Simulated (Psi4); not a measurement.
F5Ta (SMILES [F][Ta]([F])([F])([F])[F]), singlet, at a GFN2-xTB geometry (such geometries of metal compounds can be far from the true shape) (core potentials on Ta).

The Psi4 input:
```
memory 2 GB

molecule mol {
0 1
  Ta   -0.000000    0.000000   -0.000000
  F     1.177283   -0.702914    1.159289
  F    -1.177283    0.702914   -1.159289
  F     0.100684    1.595988    0.865452
  F     1.135453   -0.362868   -1.373097
  F    -1.236137   -1.233120    0.507645
}

set basis def2-sv(p)
set reference rhf

energy('scf')
print_variables()
```

Estimate the dipole moment that HF/def2-SV(P) run with Psi4 returns for this input.

0.00 D

Estimate the nuclear repulsion energy that HF/def2-SV(P) returns for this input.

324.5176 Eh

Give the number of basis functions at the level HF/def2-SV(P).

95

Predict the total energy from HF/def2-SV(P).

-553.420272 Ha
